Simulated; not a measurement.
The numbers below are computed, except where a source is named.
Coulomb parameter of the 5d shell of neutral tungsten in the model configuration [Xe] 4f14 5d5 6s1, as a second difference U = [E(n + 0.5) + E(n - 0.5) - 2 E(n)] / (0.5)^2 with all orbitals relaxed. "Bare": the charge of the atom changes with n. "Screened": the 6s shell takes up the change at fixed total charge, which measures U(5d,5d) + U(6s,6s) - 2 U(5d,6s). Level of theory: scalar-relativistic Kohn-Sham, PBE, spin-unpolarised, spherical densities, finite nucleus; Fermi nuclear charge, rms radius 5.3658 fm (a radial shooting solver on a logarithmic mesh with Libxc functionals). Estimate both.

Answer. U(bare) = 7.211 eV, U(screened by 6s) = 0.520 eV, against the Slater integral F0(5d,5d) = 11.454 eV with frozen orbitals. The step up makes a negative ion, whose loosely bound charge lowers the bare value.

Run times: 5 timed runs behind this needed 0.32 to 0.58 s of wall time each (median 0.34 s), on one thread (processor not recorded).
